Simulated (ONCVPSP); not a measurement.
# Cutoff test, Ti, ONCV

titanium, optimised norm-conserving Vanderbilt (ONCV), made with ONCVPSP 4.0.1 (PBEsol, scalar-relativistic). Core [Ne], reference 3s2 3p6 3d2 4s1.75 4p0.25. Waves: 3s+4s: rc 1.70 bohr, ncon 4, nbas 8, qcut 8.4 1/bohr, 2 projectors; 3p+4p: rc 2.20 bohr, ncon 5, nbas 10, qcut 6.2 1/bohr, 2 projectors; 3d: rc 1.70 bohr, ncon 4, nbas 8, qcut 7.6 1/bohr, local; f scattering state at 0.13 Ha: rc 2.50 bohr, ncon 4, nbas 7, qcut 4.2 1/bohr, 1 projector. Local part: the d channel. Core correction: Teter function, fcfact 5.5, rcfact 1.75.

Problem. For each optimised wave give the share of its norm inside rc, the residual kinetic energy above qcut (Ha) and the cutoffs (Ha) for errors of 10, 1, 0.1 and 0.01 mHa per electron.

Solution.

```
         wave  norm inside rc  residual KE  10 mHa  1 mHa  0.1 mHa  0.01 mHa
           3s           0.950      3.8e-08    13.4   19.8     24.6      28.5
           4s           0.050      5.7e-08     4.7   16.6     22.9      27.7
           3p           0.979      1.2e-05    12.0   14.9     17.1      20.8
           4p           0.049      3.0e-06     8.2   12.2     15.4      17.9
           3d           0.648      1.9e-04    21.6   25.7     37.3      81.5
f projector 1           0.001      5.2e-07     0.3    0.8      2.1       5.1
```

The occupied waves need 26 Ha and 37 Ha for 1 and 0.1 mHa. Rows with under 1 % of the norm inside rc give no meaningful cutoff. Note: ghosts flagged at negative energy: s at -71.7 eV; no localised positive-energy state flagged. A true bound ghost makes a file unfit for plane-wave use. 1 of 4 tests not solved or not reliable.

Cost: the ONCVPSP run behind this took 4.7 s of wall time on one thread (processor not recorded).
